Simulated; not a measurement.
The numbers below are computed, except where a source is named.
Trend from F to At: ionisation energy by Delta-SCF between NIST ground configurations, and size. Level of theory: Dirac Kohn-Sham, PBEsol, spin-unpolarised, spherical densities, finite nucleus; open shells are shared between the two j in proportion to 2j + 1; Fermi nuclear charge, rms radius of each element as measured or else 0.836 A^(1/3) + 0.57 fm (a radial shooting solver on a logarithmic mesh with Libxc functionals).

| species | configuration | IE (eV) | NIST (eV) | kind | -e(HOMO) (eV) | outermost | <r> outermost (bohr) |
|---|---|---|---|---|---|---|---|
| F | [He] 2s2 2p5 | 19.317 | 17.423 | exp. | 11.030 (2p3/2) | 2p3/2 | 1.11 |
| Cl | [Ne] 3s2 3p5 | 13.836 | 12.968 | exp. | 8.520 (3p3/2) | 3p3/2 | 1.85 |
| Br | [Ar] 3d10 4s2 4p5 | 12.559 | 11.814 | exp. | 7.693 (4p3/2) | 4p3/2 | 2.12 |
| I | [Kr] 4d10 5s2 5p5 | 11.178 | 10.451 | exp. | 6.785 (5p3/2) | 5p3/2 | 2.51 |
| At | [Hg] 6p5 | 10.738 | 9.318 | exp. | 5.912 (6p3/2) | 6p3/2 | 2.75 |

Reference values: NIST Atomic Spectra Database (exp. = measured, semi-emp. = semi-empirical, theory = theoretical value adopted there). Spin polarisation and multiplet splitting are left out, so open shells lie too high by an amount that depends on their filling. Sharing an open shell by 2j + 1 raises it above the true ground level by a part of the spin-orbit splitting, which enters the differences from NIST.

Beside tabulated values, note that spin-unpolarised runs miss the spin-polarisation part of the exchange energy of open shells.

Run times: 10 timed runs behind this needed 0.05 to 0.18 s of wall time each (median 0.11 s), on one thread (processor not recorded).
